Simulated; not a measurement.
Reactions of CH7B2ClSi (`CB(Cl)B[SiH3]`).

Isolated molecules relaxed with PBE0-D4/def2-TZVP; ΔE leaves out vibrations. CCSD(T)/CBS is the MP2 limit (def2-TZVPP, def2-QZVPP) plus CCSD(T) − MP2 in def2-TZVPP, frozen cores. This one scheme is used for every species. Elements past krypton have def2 core potentials. For Sb outer-core shells are correlated without core-valence functions, which leaves a few kJ/mol of doubt a bond. One conformer a species, not always the lowest.

**Question.** Order these by ΔE at CCSD(T)/CBS, lowest first. (An estimate is asked.)
A. `CB(Cl)B[SiH3]` + `NCBF` → `CB(Cl)CN` + `FBB[SiH3]`
B. `CB(Cl)B[SiH3]` + `CC(N)N` → `CC(N)N[SiH3]` + `BB(C)Cl`
C. `CB(Cl)B[SiH3]` + CH₃OH → `COB[SiH3]` + `CBCl`
D. `CB(Cl)B[SiH3]` + `CN[SiH3]` → `CN([SiH3])[SiH3]` + `BB(C)Cl`
E. `CB(Cl)B[SiH3]` + `C[SiH2]O` → `C[SiH2]OB[SiH3]` + `CBCl`
F. `CB(Cl)B[SiH3]` + `[CH3][SbH][OH]` → `[OH][SbH][CH2][SiH3]` + `BB(C)Cl`

**Answer.** C (-148.3 kJ/mol), E (-136.1 kJ/mol), D (-59.6 kJ/mol), B (-49.1 kJ/mol), F (-11.3 kJ/mol), A (+14.8 kJ/mol).

Largest T1 diagnostic: 0.014, for `COB[SiH3]`.

Wall times of runs on species here (6 to 15 atoms): PBE0-D4/def2-TZVPP single point (16 runs), 1.2 to 5.5 s each; PBE0-D4/def2-TZVP vibrational analysis (13 runs), 29 s to 3.5 min each. They ran on 2 to 4 threads of various Arm Neoverse and Intel Xeon processors (where recorded). Some hosts were shared with other jobs. The program was a development build.
